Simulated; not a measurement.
Reaction (redistribution): `[Cl][GeH2][SeH]` + `C[N]=[W]([OH])([F])([Cl])[Cl]` → `[OH][GeH2][SeH]` + `C[N]=[W]([F])([Cl])([Cl])[Cl]`

Calculated with an electronic-structure code (gas phase, PBE0-D4/def2-TZVP geometries, no zero-point term in ΔE). CCSD(T)/CBS is the MP2 limit (def2-TZVPP, def2-QZVPP) plus CCSD(T) − MP2 in def2-TZVPP, frozen cores. Functionals use def2-TZVPP. B3LYP here is the variant with VWN-RPA as its local correlation; programs differ in this. def2 core potentials past Kr. For Ge, Se, W outer-core shells are correlated without core-valence functions, which leaves a few kJ/mol of doubt a bond. Scalar relativity is left out up to krypton. One conformer a species, not always the lowest.

```tsv
level	ΔE (kJ/mol)	difference from CCSD(T)/CBS
BLYP-D4	-8.8	-2.3
r2SCAN-D4	-10.2	-3.7
r2SCANh-D4	-10.6	-4.1
CAM-B3LYP-D4	-8.8	-2.3
ωB97M-V	-8.9	-2.4
PBE0	-8.7	-2.2
B3LYP	-8.3	-1.8
r2SCAN0	-11.0	-4.5
RPA@PBE/def2-TZVPP	-6.5	0.0
CCSD/def2-SVP	-8.4	-1.9
HF/def2-TZVPP	-15.3	-8.8
MP2/def2-TZVPP	-12.1	-5.6
CCSD(T)/def2-TZVPP	-6.5	0.0
HF/def2-QZVPP	-16.9	-10.4
SCS-MP2/def2-QZVPP	-9.8	-3.3
CCSD/CBS(def2)	-7.7	-1.2
CCSD(T)/CBS	-6.5	0
```

Largest T1 diagnostic among the species: 0.019.

Leaving LDA and LC-ωPBE aside and taking each functional with its dispersion term where it has one, the values, not all of them listed here, spread over 3.9 kJ/mol, from BHLYP-D4 to B97M-V. In def2-TZVPP, CCSD(T) changes the Hartree–Fock value by +8.8 kJ/mol (the triples alone add +1.2 kJ/mol) and MP2 changes it by +3.1 kJ/mol.

CCSD(T)/CBS has its own doubt, a few kJ/mol and more with outer-core shells, so smaller differences from it don't rank the levels.

Wall-clock times of runs on species here (6 to 11 atoms): BLYP-D4/def2-TZVPP single point (4 runs), 1.9 to 12 s each on 2 threads, plus one NVIDIA H100 GPU for 2 of the runs; PBE0-D4/def2-TZVP vibrational analysis (4 runs), 1.9 to 3.8 min each on 2 threads, plus one NVIDIA H100 GPU for 2 of the runs. They ran on AMD EPYC 7R13 or Arm Neoverse V1 (where recorded). Some hosts and some GPUs were shared, so the times are rough. The program was a development build.
